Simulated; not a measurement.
Trend from Rf4+ to Hs4+: ionisation energy by Delta-SCF between NIST ground configurations, and size. All-electron calculation, scalar-relativistic Kohn-Sham, r2SCAN, spin-polarised, spherical densities, finite nucleus; open shells are filled with parallel spins first (spin-orbit coupling, left out, can overturn this in heavy ions); meta-GGA in the generalised Kohn-Sham scheme; Fermi nuclear charge, rms radius of each element as measured or else 0.836 A^(1/3) + 0.57 fm. Program: a radial shooting solver on a logarithmic mesh with Libxc functionals.

Rf4+: configuration [Rn] 5f14; configuration of the ion [Rn] 5f13; IE (eV) 65.929; NIST (eV) 64; kind theory; outermost 6p; <r> outermost (bohr) 1.42
Db4+: configuration [Rn] 5f14 6d1; configuration of the ion [Rn] 5f14; IE (eV) 43.558; NIST (eV) 43; kind theory; outermost 6d; <r> outermost (bohr) 1.94
Sg4+: configuration [Rn] 5f14 6d2; configuration of the ion [Rn] 5f14 6d1; IE (eV) 46.464; NIST (eV) 47.2; kind semi-emp.; outermost 6d; <r> outermost (bohr) 1.87
Bh4+: configuration [Rn] 5f14 6d3; configuration of the ion [Rn] 5f14 6d2; IE (eV) 49.197; NIST (eV) 49.0; kind semi-emp.; outermost 6d; <r> outermost (bohr) 1.80
Hs4+: configuration [Rn] 5f14 6d4; configuration of the ion [Rn] 5f14 6d3; IE (eV) 51.828; NIST (eV) 51.2; kind semi-emp.; outermost 6d; <r> outermost (bohr) 1.74

Reference values: NIST Atomic Spectra Database (exp. = measured, semi-emp. = semi-empirical, theory = theoretical value adopted there). Open shells are spherical and high-spin; term and fine-structure splittings are not resolved. Spin-orbit splitting is averaged out at the scalar-relativistic level.

Cost: 10 timed runs behind this took 0.2 to 0.23 s of wall time each (median 0.21 s), on one thread (processor not recorded).
